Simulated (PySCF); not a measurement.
Mg(SH)(OSiH3) (H₄MgOSSi), SMILES [O]([SiH3])[Mg][SH]. Heavy atoms are numbered as in [Mg:1]([SH:2])[O:4][SiH3:5]. Hydrogens are named by the atom that carries them.

Geometry optimised at PBE0-D3(BJ)/def2-SVP. One conformer was computed; it need not be the lowest.

Calculation: ωB97X/def2-TZVPD (PySCF).

ESP charges are fitted to the potential on shells at 1.4 to 2.0 van der Waals radii. Atomic charges (e), one atom of each kind:

| atom | IAO | meta-Löwdin | ESP fit |
|---|---|---|---|
| Mg1 | 1.60 | 1.53 | [?] |
| S2 (SH) | -0.82 | -0.78 | [?] |
| H on S2 | 0.09 | 0.09 | [?] |
| O4 | -1.24 | -1.18 | -0.52 |
| Si5 (SiH3) | 0.92 | 0.78 | 0.25 |
| H on Si5 | -0.18 | -0.14 | -0.07 |

Complete the blanks. (Estimate from the structure and the level; the computed values follow.)


- Mg1, ESP fit: 0.90
- S2 (SH), ESP fit: -0.54
- H on S2, ESP fit: 0.13
